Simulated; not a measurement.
C$_{5}$BrO$_{5}$Re, SMILES `[O+]#[C][Re-5]([Br])([C]#[O+])([C]#[O+])([C]#[O+])[C]#[O+]`, one more setting.

```yaml
crystal:
  periodic: [false, false, false]
  atoms:
    - {symbol: O, position_ang: [0.362939, 0.181789, 2.939330]}
    - {symbol: C, position_ang: [0.223009, 0.111753, 1.806714]}
    - {symbol: Re, position_ang: [-0.013534, -0.006757, -0.109635]}
    - {symbol: Br, position_ang: [-0.332934, -0.166913, -2.699672]}
    - {symbol: C, position_ang: [-1.165590, 1.641566, -0.167864]}
    - {symbol: O, position_ang: [-1.814923, 2.566262, -0.217966]}
    - {symbol: C, position_ang: [-1.661987, -1.146673, 0.065814]}
    - {symbol: O, position_ang: [-2.590078, -1.787977, 0.146921]}
    - {symbol: C, position_ang: [1.611089, 1.121225, -0.478326]}
    - {symbol: O, position_ang: [2.521461, 1.753682, -0.702858]}
    - {symbol: C, position_ang: [1.114567, -1.667130, -0.244598]}
    - {symbol: O, position_ang: [1.746001, -2.600826, -0.337851]}
basis:
  gaussian: {orbitals: def2-TZVPP}
total_charge: -1
magnetization: {spin_polarized: true, initial_magnetization: 1}
hamiltonian: {xc: {name: wB97M-V}}
output: {forces: true}
```

```sh
$ dft run in.yaml --threads 4 --pin off --events-out ev --progress --plain --max-ram 46080MiB --backend cuda --devices 0, --max-vram 37GiB
```

It prints (some lines left out):

```
Functional definition: wB97M-V
2403 factors; their error is unknown
452 factors; integrals over basis functions are off by at most 1.6e-5 eV
mean field evaluation 1: about -87591.7367 eV, gradient 4.6e1 eV
mean field evaluation 2: about -87578.5929 eV, gradient 8.1e1 eV
mean field evaluation 4: about -87598.8199 eV, gradient 6.0e0 eV
mean field evaluation 8: about -87598.9701 eV, gradient 1.7e-1 eV
mean field evaluation 16: about -87599.2502 eV, gradient 2.4e-3 eV
mean field evaluation 32: about -87599.2502 eV, gradient 2.4e-6 eV
mean field -87599.25024218 eV, -3219.2130694955 hartree, gradient 2.5e-6 eV, S^2 0.764122; 6 other end points of the search recorded, 0 dependent functions left out
reference -87599.25029669 eV, -3219.2130714991 hartree; 61, 60 occupied and 353, 354 virtual orbitals, 2403 factors
Total energy: -87599.25029669 eV, -3219.2130714991 hartree
Atom 0 at     0.362939     0.181789     2.939330 Å, force     0.109212     0.054816     0.886371 eV/Å
Atom 1 at     0.223009     0.111753     1.806714 Å, force    -0.166629    -0.083607    -1.352315 eV/Å
Atom 2 at    -0.013534    -0.006757    -0.109635 Å, force     0.345920     0.173126     2.801348 eV/Å
Atom 3 at    -0.332934    -0.166913    -2.699672 Å, force    -0.202096    -0.101276    -1.637561 eV/Å
Atom 4 at    -1.165590     1.641566    -0.167864 Å, force     1.232799    -1.829861    -0.213881 eV/Å
Atom 5 at    -1.814923     2.566262    -0.217966 Å, force    -1.246680     1.808102     0.039153 eV/Å
Atom 6 at    -1.661987    -1.146673     0.065814 Å, force     1.778840     1.236533    -0.470906 eV/Å
Atom 7 at    -2.590078    -1.787977     0.146921 Å, force    -1.789442    -1.239795     0.294580 eV/Å
Atom 8 at     1.611089     1.121225    -0.478326 Å, force    -1.821535    -1.257886     0.127700 eV/Å
Atom 9 at     2.521461     1.753682    -0.702858 Å, force     1.788906     1.239542    -0.300273 eV/Å
Atom 10 at     1.114567    -1.667130    -0.244598 Å, force    -1.275392     1.809311    -0.129481 eV/Å
Atom 11 at     1.746001    -2.600826    -0.337851 Å, force     1.246099    -1.809007    -0.044736 eV/Å
Dipole moment:     0.080672     0.040426     0.653797 e Å
```

It took 42 s on 4 threads of an AMD EPYC 7R13 on a shared host and a share of an NVIDIA H100 80 GB, with 1.7 GiB of host memory at the peak.
